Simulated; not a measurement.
A set of 12 reactions (ligand exchange), with CCSD(T)/CBS values in kJ/mol:

```tsv
reaction	ΔE
`B[NH][AlH2]` + `NBO` → `OB[NH][AlH2]` + `BN`	-5.0
`N[SiH2]P` + `N[SiH2]F` → `F[SiH2]NP` + `N[SiH3]`	42.9
`FC[SiH2]Br` + H₂S → `FC[SiH2]S` + HBr	37.8
`SC[SiH2]S` + `OCS` → `OCS[SiH2]S` + CH₃SH	-72.4
`S[SiH2]BCl` + NH₃ → `NBCl` + `[SiH3]S`	-152.3
`BC1BOCO1` + `C=C=CN` → `BNC=C=C` + `B1COCO1`	-136.2
`[OH][SnH2][NH][SiH3]` + `[F][AlH][SH]` → `[F][AlH][S][SiH3]` + `[NH2][SnH2][OH]`	5.0
`[SiH3][SiH2]OBCl` + `N[SiH2]F` → `F[SiH2]N[SiH2][SiH3]` + `OBCl`	27.7
`BCC[SiH2]C` + `O[SiH]([SiH3])Cl` → `BO[SiH]([SiH3])Cl` + `CC[SiH2]C`	-136.0
`C[Si](O)([AlH2])S` + `C=C(N)[SiH3]` → `C=C([SiH3])[NH][AlH2]` + `C[SiH](O)S`	-101.3
`CB(F)[SiH2]O` + `N=C=O` → `O=C=N[SiH2]O` + `CBF`	-141.3
`C[SiH](O)Br` + PH₃ → `C[SiH](O)P` + HBr	90.7
```

Calculated with an electronic-structure code (gas phase, PBE0-D4/def2-TZVP geometries, no zero-point term in ΔE). CBS: MP2 limit from def2 TZ/QZ plus the TZ coupled-cluster correction, frozen cores. This one scheme is used for every species. DFT in def2-TZVPP. B3LYP here is the variant with VWN-RPA as its local correlation; programs differ in this. def2 core potentials past Kr. For Br, Sn outer-core shells are correlated without core-valence functions, which leaves a few kJ/mol of doubt a bond. Scalar relativity is left out up to krypton. Each species was taken in one conformer, which may not be the lowest. Close contacts that the SMILES don't draw, and that count in the energies: S···Al 2.50 Å in `C[Si](O)([AlH2])S`.

Give the mean, mean absolute and largest difference (level minus CCSD(T)/CBS, kJ/mol) for: r2SCAN-D4, B3LYP-D4, ωB97M-V, B2PLYP, r2SCAN, B3LYP, HF/def2-TZVPP, SCS-MP2/def2-TZVPP, CCSD(T)/def2-TZVPP, HF/def2-QZVPP, MP2/def2-QZVPP, SCS-MP2/def2-QZVPP, HF/CBS(def2), CCSD/CBS(def2). (Estimate.)

The program gave:
```csv
level,mean,mean absolute,largest
r2SCAN-D4,0.5,4.5,13.8
B3LYP-D4,-1.4,2.5,-4.8
ωB97M-V,-0.5,1.9,-9.0
B2PLYP,-2.1,3.3,-9.8
r2SCAN,0.5,4.4,13.8
B3LYP,-1.3,2.6,-10.6
HF/def2-TZVPP,-3.9,12.6,-25.9
SCS-MP2/def2-TZVPP,-2.9,5.1,-11.4
CCSD(T)/def2-TZVPP,-0.9,1.9,3.7
HF/def2-QZVPP,-4.1,13.2,-27.2
MP2/def2-QZVPP,-2.2,3.1,-11.2
SCS-MP2/def2-QZVPP,-2.6,4.8,-11.5
HF/CBS(def2),-4.1,13.3,-27.4
CCSD/CBS(def2),-0.1,2.0,-4.5
```

The largest T1 diagnostic in the set is 0.018, for `N=C=O` (customary mark 0.02).

CCSD(T)/CBS is a level of theory with its own doubt, and the functionals carry their triple-zeta basis error, so these figures describe this set and don't rank the functionals.

Wall times of runs on species here (2 to 16 atoms): PBE0-D4/def2-TZVPP single point (46 runs), 0.25 to 6 s each on 2 to 4 threads; r2SCAN-D4/def2-TZVPP single point (46 runs), 0.45 to 8.5 s each on 2 to 4 threads; wB97M-V/def2-TZVPP single point (46 runs), 0.7 to 20 s each on 2 to 4 threads; CCSD(T)/def2-QZVPP single point (12 runs), 6.5 s to 4.8 min each on 2 to 4 threads, plus one NVIDIA H100 GPU for 2 of the runs; PBE0-D4/def2-TZVP relaxation (46 runs), 0.6 to 99 s each on 2 to 4 threads; PBE0-D4/def2-TZVP vibrational analysis (36 runs), 2.9 s to 3.7 min each on 2 to 4 threads. They ran on various AMD EPYC, Arm Neoverse and Intel Xeon processors (where recorded). Some hosts and some GPUs were shared, so the times are rough. The program was a development build.
